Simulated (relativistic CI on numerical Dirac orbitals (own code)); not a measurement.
**Calculated levels, Lr50+**

These numbers are calculated, not measured: Dirac-Coulomb-Breit CI, orbitals from a KLI potential per configuration, a model potential for QED, unscaled Slater integrals (own radial code, finite nucleus).

Configurations in the expansion (outside the closed core [Ar] 3d10): 4s2.4p6.4d10.4f7, 4s2.4p6.4d9.4f8, 4s2.4p6.4d10.4f6.5s, 4s2.4p5.4d10.4f8, 4s2.4p6.4d10.4f6.5p, 4s2.4p6.4d10.4f5.5s2, 4s.4p6.4d10.4f8, 4s2.4p6.4d10.4f6.6s, 4p6.4d10.4f9, 4p6.4d10.4f7.5s2. Levels of other configurations are missing.

The lowest level is 4s2.4p6.4d10.4f7 4D°_7/2, with 21 % of that term; Hund's rules for 4s2.4p6.4d10.4f7 give 8S° with J = 7/2, of which the calculation keeps J, while another term leads.

```csv
No.,Configuration,Term,J,E (cm⁻¹),%,Landé g,Lifetime (s),jj configuration (%)
1,4s2.4p6.4d10.4f7,4D°,7/2,0,21,1.294,,4f7/2 (90)
2,4s2.4p6.4d10.4f7,8S°,7/2,144232,23,1.297,6.47e-06,4f5/2^5 4f7/2^2 (80)
3,4s2.4p6.4d10.4f7,4D°,5/2,202591,20,1.218,4.03e-06,4f5/2^5 4f7/2^2 (95)
4,4s2.4p6.4d10.4f7,4H°,9/2,202664,23,1.131,8.22e-06,4f5/2^5 4f7/2^2 (97)
5,4s2.4p6.4d10.4f7,4K°,17/2,216583,30,1.085,,4f5/2^5 4f7/2^2 (96)
6,4s2.4p6.4d10.4f7,4D°,7/2,237210,15,1.167,3.77e-05,4f5/2^5 4f7/2^2 (86)
7,4s2.4p6.4d10.4f7,2H°,11/2,237699,19,1.082,1.53e-03,4f5/2^5 4f7/2^2 (93)
8,4s2.4p6.4d10.4f7,2I°,13/2,244259,23,1.070,2.92e-01,4f5/2^5 4f7/2^2 (94)
9,4s2.4p6.4d10.4f7,4S°,3/2,251588,20,1.692,3.79e-04,4f5/2^5 4f7/2^2 (83)
10,4s2.4p6.4d10.4f7,2G°,9/2,258685,17,1.117,7.06e-05,4f5/2^5 4f7/2^2 (93)
11,4s2.4p6.4d10.4f7,4I°,15/2,268038,21,1.102,6.40e-04,4f5/2^5 4f7/2^2 (89)
12,4s2.4p6.4d10.4f7,4H°,11/2,290005,20,1.140,4.02e-04,4f5/2^5 4f7/2^2 (90)
13,4s2.4p6.4d10.4f7,4D°,5/2,293281,20,1.091,3.66e-05,4f5/2^5 4f7/2^2 (85)
14,4s2.4p6.4d10.4f7,4H°,13/2,307136,20,1.114,8.10e-04,4f5/2^5 4f7/2^2 (91)
15,4s2.4p6.4d10.4f7,4F°,7/2,314304,21,1.078,1.75e-05,4f5/2^5 4f7/2^2 (78)
16,4s2.4p6.4d10.4f7,4D°,3/2,325373,31,0.873,8.35e-05,4f5/2^5 4f7/2^2 (80)
17,4s2.4p6.4d10.4f7,8S°,7/2,332928,25,1.242,3.15e-06,4f5/2^4 4f7/2^3 (61)
18,4s2.4p6.4d10.4f7,4D°,1/2,345741,59,0.259,2.69e-03,4f5/2^5 4f7/2^2 (81)
19,4s2.4p6.4d10.4f7,4G°,9/2,349696,21,1.034,1.69e-04,4f5/2^5 4f7/2^2 (83)
20,4s2.4p6.4d10.4f7,6D°,9/2,374727,26,1.178,4.21e-06,4f5/2^4 4f7/2^3 (93)
21,4s2.4p6.4d10.4f7,6I°,17/2,385353,34,1.068,6.17e-06,4f5/2^4 4f7/2^3 (94)
22,4s2.4p6.4d10.4f7,6P°,5/2,391956,33,1.235,2.54e-06,4f5/2^4 4f7/2^3 (83)
23,4s2.4p6.4d10.4f7,6I°,11/2,395134,37,1.110,6.15e-06,4f5/2^4 4f7/2^3 (92)
24,4s2.4p6.4d10.4f7,2F°,5/2,402500,34,0.887,2.46e-05,4f5/2^5 4f7/2^2 (57)
25,4s2.4p6.4d10.4f7,6D°,7/2,403923,27,1.093,4.26e-06,4f5/2^4 4f7/2^3 (86)
26,4s2.4p6.4d10.4f7,6I°,15/2,407066,34,1.107,8.15e-06,4f5/2^4 4f7/2^3 (86)
27,4s2.4p6.4d10.4f7,6I°,13/2,407746,40,1.097,8.67e-06,4f5/2^4 4f7/2^3 (87)
28,4s2.4p6.4d10.4f7,6D°,3/2,419089,17,1.258,2.91e-06,4f5/2^4 4f7/2^3 (93)
29,4s2.4p6.4d10.4f7,2O°,23/2,420197,43,1.046,,4f5/2^4 4f7/2^3 (99)
30,4s2.4p6.4d10.4f7,4N°,19/2,420734,31,1.045,1.44e-05,4f5/2^4 4f7/2^3 (99)
```

Energies count from the lowest computed level; ° marks odd parity; lifetimes are radiative, by E1, M1, E2, M2 decay to levels of this space only; some are left blank where a channel outside the calculation adds to the decay or the decay crosses a small, uncertain gap. Filled j subshells are mostly left out of the jj labels.

The mean weight of the leading LS term, summed over parents, in these 30 levels is 27 %, and that of the leading jj configuration (from the same eigenvectors) 87 %, so jj coupling describes them better and the LS labels are nominal.

At this charge energies of transitions that change n are usually good to better than 1 %, and those within a shell (Δn = 0) to a few per cent.

LS names give the leading component of a level, which can be under half, so a name can repeat, a term be missing and a line seem to break the LS rules.

The calculation behind this took 13 s of wall time on one thread (processor not recorded).
